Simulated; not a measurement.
Isolated molecules relaxed with PBE0-D4/def2-TZVP; ΔE leaves out vibrations. CCSD(T)/CBS adds triple-zeta CCSD(T) − MP2 to the extrapolated MP2 energy (def2 sets, frozen cores). Each species was taken in one conformer, which may not be the lowest.

Consider the formal exchange of groups at a C–Si bond: `C[SiH2]C(F)(F)Cl` + `[F][AlH][NH][SiH3]` → `[CH3][Al]([F])[NH][SiH3]` + `FC(F)([SiH3])Cl`.

```csv
species,CCSD(T)/CBS(def2) energy (Eh)
`C[SiH2]C(F)(F)Cl`,-1027.55359
`[F][AlH][NH][SiH3]`,-688.73064
`[CH3][Al]([F])[NH][SiH3]`,-728.00982
`FC(F)([SiH3])Cl`,-988.27394
```

(1) Work out ΔE.

Largest T1 diagnostic among the species: 0.012.

Results:

(1) ΔE = (-728.00982) + (-988.27394) − (-1027.55359) − (-688.73064) = 0.00047 Eh = +1.2 kJ/mol.

Wall-clock times of runs on species here: PBE0-D4/def2-TZVP vibrational analysis (2 runs), 2.1 to 3.2 min each. They ran on 2 to 4 threads of AMD EPYC 7B13 or Arm Neoverse V1. Shared hosts; development build.
